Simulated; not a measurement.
The numbers below are computed, except where a source is named.
Task: Excited configurations of Ac IV: one electron is placed in a higher orbital outside [Hg] 6p5. The ground configuration is [Rn]. Code: a radial shooting solver on a logarithmic mesh with Libxc functionals. Model: scalar-relativistic Kohn-Sham, r2SCAN, spin-unpolarised, spherical densities, finite nucleus; meta-GGA in the generalised Kohn-Sham scheme; Fermi nuclear charge, rms radius 5.6697 fm. Excitation = E - E(ground); binding = E(ion) - E, where the ion is the core of charge +4; n* = 4/sqrt(2 binding) in atomic units, and the quantum defect is n - n*.

| outer orbital | excitation (eV) | binding (eV) | n* | quantum defect | eigenvalue (eV) | <r> (bohr) |
|---|---|---|---|---|---|---|
| 5f | 21.589 | 25.664 | 2.912 | 2.088 | -19.576 | 1.723 |
| 6f | 34.953 | 12.300 | 4.207 | 1.793 | -10.538 | 5.140 |
| 7s | 22.910 | 24.343 | 2.990 | 4.010 | -21.751 | 3.449 |
| 7p | 28.250 | 19.003 | 3.385 | 3.615 | -16.922 | 4.205 |
| 7d | 33.873 | 13.380 | 4.034 | 2.966 | -11.730 | 5.549 |
| 7f | 39.214 | 8.039 | 5.204 | 1.796 | -7.043 | 8.695 |

Estimate the row for 6d.

Result: excitation (eV) 21.727; binding (eV) 25.526; n* 2.920; quantum defect 3.080; eigenvalue (eV) -21.606; <r> (bohr) 2.656. The Delta-SCF ionisation energy is 47.253 eV (NIST Atomic Spectra Database: 45 eV, semi-empirical). Self-interaction in the functional shifts the binding energies and quantum defects, so they are the method's values and not measured ones. Spin polarisation and multiplet splitting are left out, so open shells lie too high by an amount that depends on their filling. Spin-orbit splitting is averaged out at the scalar-relativistic level.

Beside tabulated values, note that spin-unpolarised runs miss the spin-polarisation part of the exchange energy of open shells, and scalar-relativistic runs lack spin-orbit coupling.

Timing: 9 timed runs behind this took 0.11 to 0.13 s of wall time each (median 0.12 s), on one thread (processor not recorded).
